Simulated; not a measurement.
Reaction (isomerisation): `C[NH][AlH][O][SiH3]` → `[OH][AlH][CH2]N[SiH3]`

Program: an electronic-structure code. Geometries: PBE0-D4/def2-TZVP. ΔE: electronic, gas phase. CCSD(T)/CBS adds triple-zeta CCSD(T) − MP2 to the extrapolated MP2 energy (def2 sets, frozen cores). DFT in def2-TZVPP. Each species was taken in one conformer, which may not be the lowest.

```json
{"level": "r2SCAN-D4", "ΔE (kJ/mol)": "169.0"}
{"level": "HF/def2-TZVPP", "ΔE (kJ/mol)": "206.9"}
```

Task: What does CCSD(T)/CBS give? (Best estimate.)

Result: The calculation gave: +171.1 kJ/mol. The listed levels differ from it by -2.1, 35.8 kJ/mol.

Largest T1 diagnostic among the species: 0.012.

In def2-TZVPP, CCSD(T) changes the Hartree–Fock value by −33.2 kJ/mol (the triples alone add −5.0 kJ/mol) and MP2 changes it by −32.0 kJ/mol. The D4 term adds −5.4 kJ/mol with B3LYP and −2.6 kJ/mol with PBE0; it sums over pairs of atoms, weighted by their polarisabilities, and B3LYP, whose exchange is more repulsive, gets the larger term. From PBE to PBE0 (25 % exact exchange), in def2-TZVPP and without D4, ΔE moves by +6.7 kJ/mol.

B3LYP here is the variant with VWN-RPA as its local correlation; programs differ in this.

CCSD(T)/CBS has its own doubt, a few kJ/mol and more with outer-core shells, so smaller differences from it don't rank the levels.

Wall-clock times of runs on species here (13 atoms): PBE0-D4/def2-TZVPP single point (2 runs), 4.2 to 4.6 s each; r2SCAN-D4/def2-TZVPP single point (2 runs), 6 to 8 s each; PBE0-D4/def2-TZVP relaxation (2 runs), 68 s to 1.9 min each; CCSD(T)/def2-TZVPP single point (2 runs), 4.2 to 4.9 min each. They ran on 4 threads of Arm Neoverse V1. The hosts were shared, and the program was a development build.
